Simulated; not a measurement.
Spin states of SnCl3 ([Cl][Sn]([Cl])[Cl]). Each multiplicity (2, 4) was relaxed separately from this start (or a copy with other small noise):

```xyz
4

Sn     0.1020     0.5542     0.3544
Cl     2.1653    -0.4157    -0.5174
Cl    -0.9685    -1.1081     1.7187
Cl    -1.2989     0.9695    -1.5557
```

Charge 0. Energies are electronic, without zero-point terms. Only these multiplicities were tried. The multiplicity alone is fixed; the spatial state is the one that the search reached.

Results with PBE0/def2-TZVP with def2 ECPs (unrestricted):

```tsv
state	ΔE (kcal/mol)	<S²>	point group	bonding	Hessian
doublet	0.0	0.75	C3v	same bonds, pyramidal, angles summing to 323°	minimum
quartet	104.9	3.76	Cs	complex of Cl2Sn + Cl (closest contact Sn···Cl 3.3 Å), [Cl].[Cl][Sn][Cl]	very flat minimum (lowest mode 5i cm⁻¹; its symmetry is not resolved)
```

- doublet: distances Sn1–Cl2 2.332 Å, Sn1–Cl3 2.332 Å, Sn1–Cl4 2.332 Å; angles at Sn1 108, 108, 108°.
- quartet: distances Sn1–Cl2 2.355 Å, Sn1–Cl3 2.354 Å; angles at Sn1 118°.

Spin–orbit coupling is left out, which matters for heavy atoms.
quartet: Which piece holds the spin is not read from the run.
